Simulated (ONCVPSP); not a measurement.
**astatine (At): ONCV pseudisation with PBE, scalar-relativistic reference atom.**

ONCVPSP 4.0.1 input, shortened (lines: element, Z, core and valence counts, functional; n l f; lmax; l rc ep ncon nbas qcut; lloc lpopt rc5 dvloc0; l nproj debl; icmod fcfact rcfact), PBE, scalar-relativistic:

```
  At 85.00   13    2        4      upf
    1    0    2.00
    2    0    2.00
    2    1    6.00
    3    0    2.00
    3    1    6.00
    3    2   10.00
    4    0    2.00
    4    1    6.00
    4    2   10.00
    4    3   14.00
    5    0    2.00
    5    1    6.00
    5    2   10.00
    6    0    2.00
    6    1    3.00
    1
    0    1.45    0.00    5    8    5.10
    1    2.10    0.00    4    9    4.60
    4    5    1.30    0.00
    0    2    3.90
    1    1    3.50
    0    0.00    0.00
```

All-electron outer shells of the reference configuration (PBE, scalar-relativistic, ld1.x):

```
shell  level (eV)  outermost node (bohr)  outermost maximum (bohr)
   5p     -135.97                   0.46                      0.82
   5d      -58.65                   0.49                      0.97
   6s      -37.24                   0.93                      1.68
   6p      -23.07                   1.07                      2.08
```

(1) Does the generator finish with these settings?

Results:

(1) No. ONCVPSP 4.0.1 stopped with "optimize: ERROR ps0norm > uunorm, code will stop": the continuity conditions at rc already need more norm inside rc than the all-electron wave has, so norm conservation cannot be met. It happened in the s channel.

The ONCVPSP run behind this lasted 0.48 s of wall time on one thread (processor not recorded).
